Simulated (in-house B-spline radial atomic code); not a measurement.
Ionisation energies with and without relativity, with size and susceptibility from the Dirac run. Dirac energy differences include first-order Breit, QED and recoil terms. NIST's values go from ground level to ground level; the uncertainty of those that are theory runs from under 0.1 % in few-electron ions to several per cent in heavy many-electron ones. Computed with a B-spline radial code for spherical atoms: non-relativistic Hartree-Fock and Dirac-Hartree-Fock, averages of the configuration (point nuclei without relativity, finite nuclei with it).

| ion | configuration | configuration after | ionisation non-relativistic (eV) | ionisation Dirac Breit and QED (eV) | tabulated value (eV) | tabulated kind | radius at density 0.001 (bohr) | diamagnetic susceptibility (10⁻⁶ cm³/mol) |
| --- | --- | --- | --- | --- | --- | --- | --- | --- |
| C | [He] 2s2 2p2 | [He] 2s2 2p1 | 9.999 | 9.995 | 11.26029 | measured | 3.634 | -11.123 |
| Sr | [Kr] 5s2 | [Kr] 5s1 | ? | ? | ? | measured | ? | ? |
| Nb | [Kr] 4d4 5s1 | [Kr] 4d4 | 5.176 | 5.420 | 6.75885 | measured | 4.82 | -48.096 |
| Ba | [Xe] 6s2 | [Xe] 6s1 | 4.134 | 4.277 | 5.211665 | measured | 5.56 | -82.027 |
| Ta | [Xe] 4f14 5d3 6s2 | [Xe] 4f14 5d3 6s1 | 5.731 | 6.562 | 7.549571 | measured | 4.963 | -57.919 |
| Ir | [Xe] 4f14 5d7 6s2 | [Xe] 4f14 5d7 6s1 | 6.445 | 7.758 | 8.96702 | measured | 4.597 | -52.646 |
| Pt | [Xe] 4f14 5d9 6s1 | [Xe] 4f14 5d9 | ? | ? | ? | measured | ? | ? |
| Pu | [Rn] 5f6 7s2 | [Rn] 5f6 7s1 | 4.207 | 4.932 | 6.02576 | measured | 5.328 | -81.764 |
| Md | [Rn] 5f13 7s2 | [Rn] 5f13 7s1 | 4.445 | 5.397 | 6.58 | semi-empirical | 5.102 | -71.503 |
| No | [Rn] 5f14 7s2 | [Rn] 5f14 7s1 | ? | ? | ? | measured | ? | ? |
| Bh | [Rn] 5f14 6d5 7s2 | [Rn] 5f14 6d4 7s2 | 10.876 | 7.173 | 7.7 | semi-empirical | 4.751 | -67.403 |

Q: Fill in the row of Sr.

A: ionisation non-relativistic (eV): 4.678; ionisation Dirac Breit and QED (eV): 4.748; tabulated value (eV): 5.694867; radius at density 0.001 (bohr): 5.328; diamagnetic susceptibility (10⁻⁶ cm³/mol): -58.862.

Q: Fill in the row of Pt.

A: ionisation non-relativistic (eV): 5.833; ionisation Dirac Breit and QED (eV): 7.450; tabulated value (eV): 8.95883; radius at density 0.001 (bohr): 4.362; diamagnetic susceptibility (10⁻⁶ cm³/mol): -48.563.

Q: Fill in the row of No.

A: ionisation non-relativistic (eV): 4.475; ionisation Dirac Breit and QED (eV): 5.467; tabulated value (eV): 6.62621; radius at density 0.001 (bohr): 5.073; diamagnetic susceptibility (10⁻⁶ cm³/mol): -70.2.

Run times: 44 timed runs behind this needed 0.03 to 2.7 s of wall time each (median 0.55 s), on one thread (processor not recorded).
